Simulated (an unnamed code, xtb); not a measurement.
**Loss of H2: C2H5Br → C2H3Br + H2**

Species: C2H5Br (bromoethane) `CCBr`, singlet; C2H3Br (vinyl bromide) `C=CBr`, singlet; H2 (hydrogen), singlet. 

Shapes, held fixed at every level: PBE0-D4/def2-TZVP. Programs: unnamed code, xtb 6.7.1. The zero-point and thermal change to 298 K, harmonic and unscaled (PBE0-D4/def2-TZVP), is -28.9 kJ/mol.

| level | kind | ΔH(298 K) (kJ/mol) | less CCSD(T)/def2-TZVPP | core time (sum over the molecules) |
| --- | --- | --- | --- | --- |
| GFN0-xTB | semi-empirical | -24.3 | -163.2 | – |
| HF/def2-TZVPP | Hartree–Fock | +143.6 | +4.7 | – |
| r2SCAN-D4/def2-TZVPP | meta-GGA | +143.5 | +4.6 | 19 s |
| B3LYP-D4/def2-TZVPP | global hybrid | +133.9 | -5.0 | 14 s |
| wB97M-V/def2-TZVPP | range-separated hybrid | +143.9 | +5.0 | 40 s |
| B2PLYP/def2-TZVPP | double hybrid | +135.9 | -3.0 | 18 s |
| CCSD/def2-TZVPP | coupled cluster or CI | +143.6 | +4.7 | – |
| CCSD(T)/def2-TZVPP | coupled cluster or CI | +138.9 | 0.0 | 1.9 min |

The highest level, CCSD(T)/def2-TZVPP, gives ΔH(298 K) = +138.9 kJ/mol; the levels span -24.3 to +143.9. They disagree on the sign: 7 of 8 are positive. GFN0-xTB strays far from the other rows. The column of differences is taken from that level and isn't an error. No measured value is set beside it here. Relativity is left out for Br. Outer-core shells of Br are correlated in most correlated rows, in sets that cover them unevenly. Core time is wall time times threads, on shared x86 and Arm servers, and rough.

Cost, on various AMD EPYC, Arm Neoverse and Intel Xeon processors (where recorded), for example: PBE0-D4/def2-TZVP vibrational analysis in the unnamed code (3 runs, 2 to 8 atoms), 0.15 to 60 s each on 2 to 4 threads. Some hosts were shared, and the unnamed code was a development build.
